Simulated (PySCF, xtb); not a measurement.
Al(F)2(OH)(OH2) (AlF2H3O2), SMILES O.[OH][Al]([F])[F] (of its parts, which are bonded in the computed structure), neutral, multiplicity 1. One conformer was computed; it need not be the lowest.

Harmonic wavenumbers (cm⁻¹) from GFN2-xTB run with xtb 6.7.1 at its own minimum, in rising order: 64, 113, 139, 179, 193, 223, 267, 316, 354, 394, 403, 631, 803, 928, 1403, 3536, 3550, 3850.

Task: What does B3LYP-D3(BJ)/def2-SVP (PySCF) give at its own minimum? (An estimate is asked for; the answer gives what the named calculation found.)

Result: 124, 151, 191, 235, 247, 279, 291, 458, 545, 575, 662, 687, 912, 947, 1599, 3733, 3820, 3946. Paired by order, the mean absolute difference is 114 cm⁻¹ and the zero-point energies are 24.8 and 27.7 kcal/mol.
